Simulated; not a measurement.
Reactions of F₃H₂HfN (`[NH2][Hf]([F])([F])[F]`).

Isolated molecules relaxed with PBE0-D4/def2-TZVP; ΔE leaves out vibrations. CCSD(T)/CBS is the MP2 limit (def2-TZVPP, def2-QZVPP) plus CCSD(T) − MP2 in def2-TZVPP, frozen cores. This one scheme is used for every species. DFT in def2-TZVPP. Elements past krypton have def2 core potentials. For Hf outer-core shells are correlated without core-valence functions, which leaves a few kJ/mol of doubt a bond. Each species was taken in one conformer, which may not be the lowest. Close contacts that the SMILES don't draw, and that count in the energies: H···Hf 2.70 Å in `C[S][Hf]([F])([F])[F]`.

```tsv
reaction	CCSD(T)/CBS(def2) (kJ/mol)
`[NH2][Hf]([F])([F])[F]` + CH₃SH → `C[S][Hf]([F])([F])[F]` + NH₃	-23
`[NH2][Hf]([F])([F])[F]` + H₂O → `[OH][Hf]([F])([F])[F]` + NH₃	?
`[NH2][Hf]([F])([F])[F]` + `CNC` → `C[N](C)[Hf]([F])([F])[F]` + NH₃	-7
`[NH2][Hf]([F])([F])[F]` + `N=C=O` → `O=C=[N][Hf]([F])([F])[F]` + NH₃	-70
`[NH2][Hf]([F])([F])[F]` + NH₃ → `[NH2][Hf]([NH2])([F])[F]` + H–F	111
`[NH2][Hf]([F])([F])[F]` + HCl → `[NH2][Hf]([F])([F])[Cl]` + H–F	9
`[NH2][Hf]([F])([F])[F]` + `CCNC` → `CC[N](C)[Hf]([F])([F])[F]` + NH₃	-6
`[NH2][Hf]([F])([F])[F]` + H–F → `[F][Hf]([F])([F])[F]` + NH₃	?
```

Fill in the missing values. (Best estimate.)

The calculation gave: `[NH2][Hf]([F])([F])[F]` + H₂O → `[OH][Hf]([F])([F])[F]` + NH₃: -68.3 kJ/mol; `[NH2][Hf]([F])([F])[F]` + H–F → `[F][Hf]([F])([F])[F]` + NH₃: -107.8 kJ/mol.

Largest T1 diagnostic: 0.018, for `N=C=O`.

Wall-clock times of runs on species here (2 to 16 atoms): PBE0-D4/def2-TZVPP single point (17 runs), 0.15 to 7 s each on 2 to 4 threads, plus one NVIDIA H100 GPU for 2 of the runs; PBE0-D4/def2-TZVP vibrational analysis (16 runs), 0.8 s to 5.2 min each on 2 to 4 threads, plus one NVIDIA H100 GPU for 2 of the runs. They ran on various AMD EPYC, Arm Neoverse and Intel Xeon processors (where recorded). Some hosts and some GPUs were shared with other jobs. The program was a development build.
